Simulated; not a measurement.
A set of 12 reactions (redistribution), with CCSD(T)/CBS values in kJ/mol:

```
                                                                                                     reaction     ΔE
                                              `O[SiH2][GeH2][F]` + `C[SiH3]` → `C[SiH2][GeH2][F]` + `O[SiH3]`   -5.4
                                    `[NH2][AlH][NH2]` + `C[SiH](N)[GaH2]` → `[NH2][AlH][GaH2]` + `C[SiH](N)N`    7.8
                               `C#[C][AlH][OH]` + `F[SiH]1[O][GeH2]1` → `C#[C][AlH][F]` + `O[SiH]1[O][GeH2]1`   -8.4
              `C#[C][AlH][OH]` + `N#[C][Sn]([Cl])([Cl])[Cl]` → `N#[C][AlH][OH]` + `C#[C][Sn]([Cl])([Cl])[Cl]`  -18.0
                                               `[NH2][GeH2][OH]` + `CB(O)CO` → `[NH2][GeH2][CH2]O` + `CB(O)O`  -80.5
                                                  `N[CH2][InH][NH2]` + `CBOCC` → `C[CH2][InH][NH2]` + `CBOCN`  -23.6
      `C[NH][GeH]([F])[Cl]` + `C[O][Mo](=[O])(=[O])[O]C` → `C[NH][GeH]([Cl])[O]C` + `C[O][Mo](=[O])(=[O])[F]`   11.7
`[OH][Mo]([F])([F])(=[S])[Cl]` + `C[O][Sc]([Cl])[Cl]` → `C[O][Mo]([OH])([F])(=[S])[Cl]` + `[F][Sc]([Cl])[Cl]`  -46.4
                  `C[O][GaH][SH]` + `[OH][Ti]([F])([Cl])[SeH]` → `[OH][GaH][SH]` + `C[O][Ti]([F])([Cl])[SeH]`  -28.1
                                    `[NH2][Mg][Br]` + `C[N](C)[Mg][OH]` → `C[N](C)[Mg][NH2]` + `[OH][Mg][Br]`    0.1
                                      `[Cl][SnH3]` + `C=C[SiH2][SiH](F)F` → `C=C[SiH2][SnH3]` + `F[SiH](F)Cl`  -55.8
                        `N#[C][SnH3]` + `[CH3][Al]([F])[S][SiH3]` → `[SiH3][S][SnH3]` + `[CH3][Al]([F])[C]#N`   11.2
```

Calculated with an electronic-structure code (gas phase, PBE0-D4/def2-TZVP geometries, no zero-point term in ΔE). CCSD(T)/CBS adds triple-zeta CCSD(T) − MP2 to the extrapolated MP2 energy (def2 sets, frozen cores). This one scheme is used for every species. DFT in def2-TZVPP. B3LYP here is the variant with VWN-RPA as its local correlation; programs differ in this. def2 core potentials past Kr. For Br, Ga, Ge, In, Mg, Mo, Sc, Se, Sn, Ti outer-core shells are correlated without core-valence functions, which leaves a few kJ/mol of doubt a bond. Scalar relativity is left out up to krypton. Each species was taken in one conformer, which may not be the lowest.

Q: Give the mean, mean absolute and largest difference (level minus CCSD(T)/CBS, kJ/mol) for: r2SCAN-D4, PBE0-D4, B3LYP-D4, ωB97X-V, ωB97M-V, B2PLYP, PBE0, B3LYP, HF/def2-TZVPP, MP2/def2-TZVPP, CCSD/def2-TZVPP, HF/def2-QZVPP, MP2/def2-QZVPP, MP2/CBS(def2). (Estimate.)

A: The calculation gave: 
| level | mean | mean absolute | largest |
| --- | --- | --- | --- |
| r2SCAN-D4 | 1.8 | 2.0 | 5.8 |
| PBE0-D4 | 1.3 | 1.9 | 4.1 |
| B3LYP-D4 | 2.2 | 2.7 | 7.7 |
| ωB97X-V | 2.2 | 2.8 | 8.2 |
| ωB97M-V | 1.3 | 2.0 | 5.0 |
| B2PLYP | 1.1 | 1.5 | 3.3 |
| PBE0 | 1.7 | 2.4 | 4.8 |
| B3LYP | 2.9 | 3.4 | 9.3 |
| HF/def2-TZVPP | 2.6 | 5.6 | 13.9 |
| MP2/def2-TZVPP | -1.9 | 3.4 | -10.6 |
| CCSD/def2-TZVPP | 0.4 | 1.3 | 5.4 |
| HF/def2-QZVPP | 2.8 | 5.9 | 14.8 |
| MP2/def2-QZVPP | -1.9 | 2.6 | -8.1 |
| MP2/CBS(def2) | -1.9 | 2.6 | -7.6 |

The largest T1 diagnostic in the set is 0.025, for `C[O][Mo]([OH])([F])(=[S])[Cl]` (customary mark 0.02).

CCSD(T)/CBS is a level of theory with its own doubt, and the functionals carry their triple-zeta basis error, so these figures describe this set and don't rank the functionals.

Wall times of runs on species here (4 to 14 atoms): PBE0-D4/def2-TZVPP single point (47 runs), 0.7 to 13 s each on 2 to 4 threads, plus one NVIDIA H100 GPU for 5 of the runs; r2SCAN-D4/def2-TZVPP single point (47 runs), 1.4 to 19 s each on 2 to 4 threads, plus one NVIDIA H100 GPU for 5 of the runs; B97M-V/def2-TZVPP single point (35 runs), 2.5 to 40 s each on 2 to 4 threads, plus one NVIDIA H100 GPU for 2 of the runs; MP2/def2-QZVPP single point (44 runs), 4.3 to 98 s each on 2 to 4 threads, plus one NVIDIA H100 GPU for 7 of the runs; CCSD(T)/def2-TZVPP single point (47 runs), 3.9 s to 15 min each on 2 to 4 threads, plus one NVIDIA H100 GPU for 8 of the runs; CCSD(T)/def2-QZVPP single point (2 runs), 10 s to 8.8 min each on 2 to 4 threads, plus one NVIDIA H100 GPU for one of the runs. They ran on various AMD EPYC, Arm Neoverse and Intel Xeon processors (where recorded). Some hosts and some GPUs were shared, and the program was a development build.
